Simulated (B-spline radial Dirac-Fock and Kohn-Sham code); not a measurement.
## Binding energies of Mt⁶⁷⁺ at several levels of theory

System: meitnerium as Mt⁶⁷⁺, configuration [Kr] 4d6 (predicted ground configuration).

The density-functional columns are spherical, spin-unpolarised Dirac-Kohn-Sham results without Breit or QED terms: −ε is minus the orbital energy of the initial state and ΔSCF the difference of two total energies. The reference in the last column comes from Dirac-Fock (average of configuration) total-energy differences with a finite nucleus, the Breit interaction including its frequency dependence, and self-energy and vacuum-polarisation corrections. All numbers are from a radial finite-basis atomic code, in eV; a selection of levels is shown. The Kohn-Sham columns are given as differences from the reference. For the 1s level of heavy atoms much of the gap between ΔSCF and the reference is the Breit and QED part, -1368.6 eV here; for other levels the error of the functional can be larger.

```csv
level,LDA −ε − DF,LDA ΔSCF − DF,Dirac-Fock
K (1s),+302.4,+1399.6,181457.7
L1 (2s),-207.1,+43.2,39907.0
L2 (2p1/2),-84.1,+242.5,38846.4
L3 (2p3/2),-195.0,+35.1,29662.0
M1 (3s),-159.9,-61.4,13593.4
M2 (3p1/2),-121.2,-14.9,13110.6
M3 (3p3/2),-127.0,-38.5,10829.8
M4 (3d3/2),-95.1,+8.1,10116.0
M5 (3d5/2),-100.8,-2.6,9713.0
N1 (4s),-72.8,-21.8,6287.9
N2 (4p1/2),-48.5,+3.8,6057.6
N3 (4p3/2),-54.8,-9.0,5295.4
"N4,5 (4d)",-40.4,+6.9,4888.4
```

Values without a named source are computed, but for edge energies of neutral atoms, which are taken from tables.
